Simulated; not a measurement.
Coupled-cluster diagnostics for CrO2(NH2)2 (CrN₂O₂H₄).

Geometry of the singlet (B3LYP-D4/def2-SVP):

```xyz
9

Cr   -0.508    0.252    0.244
N    -0.253   -1.516    0.058
N     0.892    1.198   -0.365
O    -0.639    0.545    1.763
O    -1.740    0.636   -0.619
H     0.168   -2.094    0.779
H    -0.549   -2.035   -0.763
H     0.960    1.534   -1.321
H     1.670    1.478    0.224
```

Correlated methods freeze 9 core orbitals; core or outer-core shells of Cr are correlated, in sets that lack core-valence functions.

**Question.** Estimate the CCSD(T) correlation energy, the shares of MP2 and (T), T1 and the reference's ⟨S²⟩ for: charge 0, singlet, own geometry in def2-SVP; and the rough time on 2 threads of Arm Neoverse V1 on a shared host.

**Answer.** 
```json
{"state": "charge 0, singlet, own geometry", "basis": "def2-SVP", "correlation (eV)": "-37.492", "MP2 share (%)": "107.7", "(T) share (%)": "7.6", "T1": "0.032", "⟨S²⟩ (pure)": "0.00 (0.00)", "wall time": "37 s", "remarks": "flagged by the program, restricted SCF unstable"}
```
Customary marks for T1 are 0.02 (closed shells), 0.045 (open shells) and about 0.05 (3d metals). T1 exceeds 0.02 in 1 of 1 rows and 0.045 in 0; the higher it lies, the less the single-reference result can be trusted.
